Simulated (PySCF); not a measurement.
Cost against size for one kind of job: GIAO PBE0/pcSseg-1 NMR shielding, non-relativistic, gas phase in PySCF 2.14.0, density-fitted response routines; work: shieldings, ring-centre shieldings, charges and field gradients. Hardware: an Arm Neoverse V1 with one thread, no GPU, shared host. Other jobs ran on the host; a repeat could differ by tens of per cent or more.

```
             species (SMILES)  atoms  electrons  basis functions  SCF cycles  wall time
                 O=C=Pc1cccs1     11         72              165          15          ?
              O[SiH2]c1ccccc1     16         66              183          14       25 s
C#C[C@@H]1C(=O)[SiH2][C@@H]1C     16         66              183          15       30 s
 N#CC1=C[C@@H]2C=C(F)[C@H]1O2     14         70              190          15       29 s
         COc1c(F)c[s+]c(F)c1F     15         90              214          15       39 s
        C[O+]([AlH3-])CC1CCC1     23         72              218          14       41 s
          [SiH3]Nc1cc2sccc2o1     17         88              219          14          ?
        O=P(O)(O)c1ccc(Cl)cc1     17         98              231          15       58 s
```

Problem. Estimate the withheld figures.

Solution. `O=C=Pc1cccs1`: 20 s; `[SiH3]Nc1cc2sccc2o1`: 45 s.

Problem. Which species took longest, and how many times the shortest run?

Solution. `O=P(O)(O)c1ccc(Cl)cc1`, at 58 s: about 2.9 times the shortest (20 s).
